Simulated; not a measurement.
# Reading a saddle point

A first-order saddle point of CH$_{5}$AlF$_{2}$O, closed shell, PBE0-D4/def2-TZVP, with one imaginary mode of 1195i cm⁻¹:

```csv
atom,x (Å),y (Å),z (Å)
Al1,-1.4358,0.2027,-0.2019
H2,-1.4095,-1.3025,0.6904
F3,-1.3949,-0.0595,-1.8253
F4,-2.5139,1.2696,0.4207
H5,-0.4555,-0.8868,0.7963
O6,0.1927,0.1572,0.5549
C7,1.4977,0.1492,-0.0043
H8,1.7662,1.1664,-0.2934
H9,2.2048,-0.2011,0.7486
H10,1.5484,-0.4952,-0.8860
```

Program: an electronic-structure code. Basis: def2-TZVPP and def2-QZVPP. Cores are frozen in the correlated methods. Extrapolation: Hartree–Fock as exp(−7.88 √X), correlation as X^−2.97.

Q: Which contacts change along the imaginary mode, and what lies on either side? (Judge from chemistry; the calculation decides.)

A: Computed: The step is AlHF₂ ([F][AlH][F]) + CH₄O ([CH3][OH]) → CH₃AlF₂O ([CH3][O][Al]([F])[F]) + H₂, with the molecules in contact on both sides. Shortening one way: Al1–O6, H2–H5; lengthening the same way: Al1–H2, H5–O6.
| pair | one side (Å) | saddle (Å) | other side (Å) |
| --- | --- | --- | --- |
| Al1–O6 | 1.95 | 1.80 | 1.67 |
| H2–H5 | 2.99 | 1.05 | 0.76 |
| Al1–H2 | 1.57 | 1.75 | 2.21 |
| H5–O6 | 0.96 | 1.25 | 2.63 |

Q: Which side is lower, and how far does the saddle lie above each? (To be estimated.)

A: By the calculation: The side with Al1–H2, H5–O6 short is lower by 4.9 kJ/mol; the saddle lies 97.9 kJ/mol above it and 93.0 kJ/mol above the other (CCSD(T) at an estimated basis limit (MP2 extrapolated from triple and quadruple zeta, plus CCSD(T) − MP2 in triple zeta); electronic energies).

T1 diagnostic: at most 0.013.

The step is the kind of ligand exchange by which a precursor binds to a hydroxyl group, or is hydrolysed, in atomic layer deposition of oxides.

Labels in which every atom is bracketed show which atoms are joined, not bond orders.

For scale, one of the runs: CCSD(T)/def2-TZVPP, 236 basis functions, launched by `dft run in.yaml --threads 4 --pin off --events-out ev --progress --plain --max-ram 9574MiB`. The run took 3.5 min on 4 CPU threads of an Arm Neoverse N1 (shared host), with 4.6 GiB of host memory at its peak.
